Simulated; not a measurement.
A set of 12 reactions (ligand exchange), with CCSD(T)/CBS values in kJ/mol:

| reaction | ΔE |
| --- | --- |
| `C[Se]B(C)F` + `[SiH3][SeH]` → `C[Se][Se][SiH3]` + `CBF` | 51.9 |
| `[BH2][SnH]([CH3])[SiH3]` + `O[Si]Br` → `[SiH3]O[Si]Br` + `[BH2][SnH2][CH3]` | -63.5 |
| `[SiH3]C1NCS1` + `N[SiH](N)Cl` → `N[SiH](Cl)N[SiH3]` + `C1NCS1` | -63.7 |
| `O/[C]([GaH2])=N/[SiH3]` + `BNC` → `BN(C)[SiH3]` + `N=[C](O)[GaH2]` | 27.3 |
| `F[Si](F)(F)[SiH3]` + `[NH2][GeH2][OH]` → `[OH][GeH2][NH][SiH3]` + `F[SiH](F)F` | -73.9 |
| `BOC[SiH2]Cl` + HBr → `BBr` + `OC[SiH2]Cl` | 58.7 |
| `CS[Si]N` + H₂S → `N[Si]S` + CH₃SH | 0.4 |
| `N[SiH2]C(O)F` + `[NH2][GeH2][OH]` → `N[SiH2][O][GeH2][NH2]` + `OCF` | -152.0 |
| `BOC[SiH2]Cl` + `NC[TeH]` → `BNC[TeH]` + `OC[SiH2]Cl` | -12.5 |
| `[F][Al]([F])[SiH3]` + `O[SiH3]` → `[SiH3]O[SiH3]` + `[F][AlH][F]` | -94.8 |
| `BNCS` + `[NH2][AlH][Cl]` → `B[NH][AlH][Cl]` + `NCS` | 36.5 |
| `C=C[SiH2]N` + `N[Si](O)(F)F` → `N[SiH2]O[Si](N)(F)F` + `C=C` | -126.1 |

Gas-phase electronic energies from the program, PBE0-D4/def2-TZVP geometries. CCSD(T)/CBS is the MP2 limit (def2-TZVPP, def2-QZVPP) plus CCSD(T) − MP2 in def2-TZVPP, frozen cores. This one scheme is used for every species. DFT in def2-TZVPP. Elements past krypton have def2 core potentials. For Br, Ga, Ge, Se, Sn, Te outer-core shells are correlated without core-valence functions, which leaves a few kJ/mol of doubt a bond. Scalar relativity is left out up to krypton. One conformer a species, not always the lowest. Close contacts that the SMILES don't draw, and that count in the energies: H···Al 1.99 Å in `B[NH][AlH][Cl]`.

**Question.** Give the mean, mean absolute and largest difference (level minus CCSD(T)/CBS, kJ/mol) for: PBE-D4, r2SCAN-D4, PBE0-D4, ωB97X-V, PBE, HF/def2-TZVPP, MP2/def2-TZVPP, SCS-MP2/def2-TZVPP, CCSD/def2-TZVPP, HF/def2-QZVPP, MP2/def2-QZVPP, SCS-MP2/def2-QZVPP, HF/CBS(def2), MP2/CBS(def2). (Best estimate.)

**Answer.** Computed: 
```json
{"level": "PBE-D4", "mean": "9.3", "mean absolute": "11.5", "largest": "28.0"}
{"level": "r2SCAN-D4", "mean": "3.2", "mean absolute": "4.1", "largest": "10.2"}
{"level": "PBE0-D4", "mean": "5.4", "mean absolute": "7.1", "largest": "18.7"}
{"level": "ωB97X-V", "mean": "1.2", "mean absolute": "2.5", "largest": "7.1"}
{"level": "PBE", "mean": "10.0", "mean absolute": "12.0", "largest": "29.9"}
{"level": "HF/def2-TZVPP", "mean": "-9.3", "mean absolute": "14.6", "largest": "-28.9"}
{"level": "MP2/def2-TZVPP", "mean": "-2.1", "mean absolute": "3.8", "largest": "-12.1"}
{"level": "SCS-MP2/def2-TZVPP", "mean": "-3.9", "mean absolute": "5.6", "largest": "-13.1"}
{"level": "CCSD/def2-TZVPP", "mean": "-1.2", "mean absolute": "3.8", "largest": "-7.5"}
{"level": "HF/def2-QZVPP", "mean": "-10.2", "mean absolute": "15.8", "largest": "-31.3"}
{"level": "MP2/def2-QZVPP", "mean": "-2.5", "mean absolute": "3.1", "largest": "-11.0"}
{"level": "SCS-MP2/def2-QZVPP", "mean": "-4.1", "mean absolute": "5.5", "largest": "-14.4"}
{"level": "HF/CBS(def2)", "mean": "-10.3", "mean absolute": "15.9", "largest": "-31.7"}
{"level": "MP2/CBS(def2)", "mean": "-2.2", "mean absolute": "2.9", "largest": "-9.7"}
```

The largest T1 diagnostic in the set is 0.015, for `O/[C]([GaH2])=N/[SiH3]` (customary mark 0.02).

CCSD(T)/CBS is a level of theory with its own doubt, and the functionals carry their triple-zeta basis error, so these figures describe this set and don't rank the functionals.

Wall times of runs on species here (2 to 13 atoms): PBE-D4/def2-TZVPP single point (45 runs), 0.2 to 8.5 s each on 2 to 4 threads, plus one NVIDIA H100 GPU for 2 of the runs; r2SCAN-D4/def2-TZVPP single point (45 runs), 0.45 to 16 s each on 2 to 4 threads, plus one NVIDIA H100 GPU for 2 of the runs; wB97X-V/def2-TZVPP single point (45 runs), 0.45 to 21 s each on 2 to 4 threads, plus one NVIDIA H100 GPU for 2 of the runs; MP2/def2-QZVPP single point (37 runs), 4.3 to 51 s each on 2 to 4 threads, plus one NVIDIA H100 GPU for 2 of the runs; PBE0-D4/def2-TZVP relaxation (45 runs), 0.6 to 90 s each on 2 to 4 threads, plus one NVIDIA H100 GPU for 2 of the runs; PBE0-D4/def2-TZVP vibrational analysis (36 runs), 2.9 s to 5.4 min each on 2 to 4 threads. They ran on various AMD EPYC, Arm Neoverse and Intel Xeon processors (where recorded). Some hosts and some GPUs were shared with other jobs. The program was a development build.
